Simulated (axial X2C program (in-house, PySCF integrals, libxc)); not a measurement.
## Spin–orbit effects down a group: molecules with C (ions), MP2

Computed with an axial X2C code built on PySCF integrals, spin-free (one-electron X2C) or two-component (2c: spin–orbit coupling with atomic mean-field Coulomb and Gaunt terms, which also bring small scalar terms), in Dyall basis sets with cores contracted in-house; open shells are unrestricted.

Basis sets: Ba dyall-cv3z, Be dyall-cv3z, C dyall-v3z, Ca dyall-cv3z, Ra dyall-cv3z, Sr dyall-cv3z. Frozen shells (counts by l): BeC⁺ C 1s, Be 1s, 5 electrons correlated; CaC⁺ Ca 2s1p, C 1s, 13 electrons correlated; SrC⁺ Sr 3s2p1d, C 1s, 13 electrons correlated; BaC⁺ Ba 4s3p2d, C 1s, 13 electrons correlated; RaC⁺ Ra 5s4p3d1f, C 1s, 13 electrons correlated. Where the outer core of a metal is frozen, bonds come out longer and ionisation energies lower. Frozen cores can differ along the series, which adds to the trend.

| molecule | spin-free state | Re (Å) | ωe (cm⁻¹) | De (eV) | 2c state | Re 2c (Å) | ωe 2c (cm⁻¹) | De 2c (eV) |
| --- | --- | --- | --- | --- | --- | --- | --- | --- |
| BeC⁺ | M_S = 3/2, Λ = 0 | 1.573 | 1156.9 | 2.68 | Ω = 3/2 | 1.573 | 1156.8 | 2.68 |
| CaC⁺ | ? | ? | ? | ? | ? | ? | ? | ? |
| SrC⁺ | M_S = 3/2, Λ = 0 | 2.308 | 527.5 | 2.23 | Ω = 3/2 | 2.308 | 527.6 | 2.23 |
| BaC⁺ | M_S = 3/2, Λ = 0 | 2.418 | 488.2 | 2.73 | Ω = 3/2 | 2.417 | 488.3 | 2.73 |
| RaC⁺ | M_S = 3/2, Λ = 0 | 2.512 | 464.0 | 2.22 | Ω = 3/2 | 2.508 | 465.5 | 2.24 |

**Question.** Estimate the 2c Re and ωe of CaC⁺ as the mean of its neighbours in the table.

**Answer.** Re ≈ 1.940 Å, ωe ≈ 842.2 cm⁻¹. The MP2 runs give the row below, so the estimate misses by -0.234 Å and 245.6 cm⁻¹.

```tsv
molecule	spin-free state	Re (Å)	ωe (cm⁻¹)	De (eV)	2c state	Re 2c (Å)	ωe 2c (cm⁻¹)	De 2c (eV)
CaC⁺	M_S = 3/2, Λ = 0	2.174	596.6	2.18	Ω = 3/2	2.174	596.6	2.18
```

Fragments in 2c: C + Be+, Ca+ + C, Sr+ + C, Ba+ + C, Ra+ + C. Each entry is the lowest single determinant of a limited PBE0 search at one distance. De goes to single-determinant-based atoms at the same level (for ions the charge split of lowest energy) and is withheld (n/a) where an atom does not fit its ground term or J level. Main or longest-lived isotopes. One determinant is a doubtful description, or other states lie close, for BeC⁺, CaC⁺, SrC⁺, BaC⁺, RaC⁺; these need not be ground states, and all values refer to the states named. With several unpaired electrons the Ω given is that of one determinant, not necessarily of the lowest component. Some light 2c atoms are not at their ground J level, so De misses part of their lowering (0.04 eV or less).

Run times: 10 timed runs behind this (inputs of 2 atoms) took 0.82 to 15 s of wall time each (median 4.1 s), on one thread of various Arm Neoverse and Intel Xeon processors. The hosts were shared, so the times are rough.
